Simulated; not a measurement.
Input (RI-MP2/def2-TZVPP):
A basis named .json is the Basis Set Exchange file of that set.

Input:
```yaml
crystal:
  periodic: [false, false, false]
  atoms:
    - {symbol: Sr, position_ang: [-0.11955528, -0.42421036, -0.45772229]}
    - {symbol: F, position_ang: [0.12207594, 1.64112377, 0.30935921]}
    - {symbol: F, position_ang: [0.38271300, 0.14998662, 1.62324603]}
basis:
  gaussian:
    orbitals: def2-TZVPP
    fitting: {mean_field: def2-universal-jkfit, correlation: def2-TZVPP-RIFIT.json}
total_charge: 1
magnetization: {spin_polarized: true, initial_magnetization: 1}
correlation: {method: mp2, electrons: outside_noble_gas}
```

Output:

```
Functional definition: HF
integrals: 0.03 GiB planned
265 factors; integrals over basis functions are off by at most 1.6e0 eV
261 factors; integrals over basis functions are off by at most 5.5e-1 eV
mean field: 0.16 GiB planned
mean field evaluation 1: about -6227.6639 eV, gradient 4.6e1 eV
mean field evaluation 2: about -6232.2664 eV, gradient 2.9e1 eV
mean field evaluation 4: about -6234.2782 eV, gradient 6.7e-1 eV
mean field evaluation 8: about -6234.2823 eV, gradient 2.3e-2 eV
mean field evaluation 16: about -6234.2823 eV, gradient 1.5e-5 eV
mean field evaluation 32: about -6233.5703 eV, gradient 8.9e0 eV
mean field evaluation 64: about -6234.2823 eV, gradient 2.3e-2 eV
mean field -6234.36529700 eV, -229.1086988603 hartree, gradient 2.0e-6 eV, S^2 0.769137; 9 other end points of the search recorded, 0 dependent functions left out
6 core orbitals not correlated, not the lowest: weight in the atoms' cores, before any rotation towards them, 0.935 or more for the frozen orbitals, at most 0.040 for the correlated occupied ones
reference -6234.36529700 eV, -229.1086988603 hartree; 8, 7 occupied and 88, 89 virtual orbitals, 261 factors
second order -13.51778125 eV of doubles, -0.00000000 eV of singles
Total energy: -6247.88307825 eV, -229.6054681584 hartree
```
